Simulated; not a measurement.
Results of a calculation; reference values are marked as such.
All-electron atom: neutral flerovium in [Rn] 5f14 6d10 7s2 7p2 (a chosen configuration; the ground configuration is not known).

Level of theory: Dirac Kohn-Sham, PBE, spin-unpolarised, spherical densities, point nucleus; open shells are shared between the two j in proportion to 2j + 1 (a radial shooting solver on a logarithmic mesh with Libxc functionals).

Energy parts (eV):
total: -1359518.67
kinetic: 2048102.86
electron-nucleus: -3867438.95
Hartree: 479788.51
exchange-correlation: -19971.09

Orbitals (lengths in bohr, moments of r in powers of bohr):
orbital      occ.  eigenvalue (eV)       <r^4>  small-component weight
1s1/2           2        -202976.3   5.371e-08                2.20e-01
2s1/2           2        -41639.49   6.359e-06                5.45e-02
2p1/2           2        -40314.23   3.332e-06                5.46e-02
2p3/2           4        -28206.65  0.00001082                4.03e-02
3s1/2           2        -11192.39   0.0002323                1.91e-02
3p1/2           2        -10614.78   0.0001889                1.90e-02
3p3/2           4        -7674.888   0.0004407                1.48e-02
3d3/2           4        -6888.597   0.0002638                1.47e-02
3d5/2           6        -6403.197   0.0003249                1.38e-02
4s1/2           2        -3225.645    0.004369                7.46e-03
4p1/2           2        -2955.318    0.004239                7.34e-03
4p3/2           4        -2112.735    0.008749                5.71e-03
4d3/2           4        -1728.806    0.008226                5.47e-03
4d5/2           6        -1596.893    0.009739                5.15e-03
4f5/2           6        -1093.754    0.007851                4.79e-03
4f7/2           8        -1054.723    0.008490                4.66e-03
5s1/2           2        -852.9303     0.06260                2.85e-03
5p1/2           2        -734.0012     0.06869                2.73e-03
5p3/2           4        -489.8490      0.1400                2.06e-03
5d3/2           4        -327.2265      0.1821                1.82e-03
5d5/2           6        -293.4661      0.2172                1.69e-03
5f5/2           6        -100.6282      0.4360                1.26e-03
5f7/2           8         -93.2708      0.4806                1.21e-03
6s1/2           2        -162.8950       1.041                8.76e-04
6p1/2           2        -119.7116       1.382                7.71e-04
6p3/2           4         -66.6883       3.373                5.08e-04
6d3/2           4         -19.4045       10.67                3.10e-04
6d5/2           6         -15.1038       14.88                2.67e-04
7s1/2           2         -15.5548       42.16                1.47e-04
7p1/2    0.666667          -6.6410       119.3                8.99e-05
7p3/2     1.33333          -2.5059       652.3                3.66e-05

The highest occupied level is 7p3/2 at -2.506 eV. The density falls to 0.001 e/bohr^3 at r = 4.79 bohr.

Run time: the run behind this needed 0.26 s (wall time) on one thread (processor not recorded).
